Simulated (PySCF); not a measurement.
**A survey of 33S NMR shifts**

PySCF calculation with GFN2-xTB geometry and GIAO PBE0/pcSseg-1 shieldings; no relativistic terms, gas phase, one conformer, averaged over atoms made equivalent by symmetry, fast rotation or ring inversion.

Shieldings were converted by a linear fit to measured shifts: 33S: δ = 158.28 − 0.937σ (rms 33.3 ppm, 20 shifts vs sulfate, solution or neat liquid). A few per cent of atoms miss by over 2 rms, more outside the fitted compound classes.

Q: Give the 33S shifts of `CS[Si@@H]1C=C[SiH2]C(F)=C1`, `C[S@@](=O)c1ccnnc1`, `CC(=O)c1nnc(C)s1`, `CC(=S)c1nc(C)no1`.

A: 
```csv
compound,environment,δ (ppm)
CS[Si@@H]1C=C[SiH2]C(F)=C1,"sulfur bonded to C, Si",-477
C[S@@](=O)c1ccnnc1,sulfoxide sulfur,-32
CC(=O)c1nnc(C)s1,aromatic ring sulfur,-32
CC(=S)c1nc(C)no1,thione sulfur,892
```

Q: Match the shifts 357, 156, -26, -202, -467, -564 ppm to `CC1=C[P@@]1(=S)CP(C)C`, `C=Nc1csc2cc[nH]c12`, `C[S@@](=O)c1cncnc1`, `C#CC[P@@](C)(=S)CCP`, `Cc1cccc2snnc12`, `COc1ccc[n+]([S-])n1`.

A: 357: COc1ccc[n+]([S-])n1 (sulfur bonded to N); 156: Cc1cccc2snnc12 (aromatic ring sulfur); -26: C[S@@](=O)c1cncnc1 (sulfoxide sulfur); -202: C=Nc1csc2cc[nH]c12 (aromatic ring sulfur); -467: CC1=C[P@@]1(=S)CP(C)C (sulfur bonded to P); -564: C#CC[P@@](C)(=S)CCP (sulfur bonded to P).

Cost: 10 timed runs behind this (PBE0/pcSseg-1 NMR shielding; inputs of 15 to 21 atoms) took 27 s to 2.2 min of wall time each (median 50 s), on one thread of various Arm Neoverse and Intel Xeon processors (where recorded). Some hosts were shared with other jobs, which can slow a run.
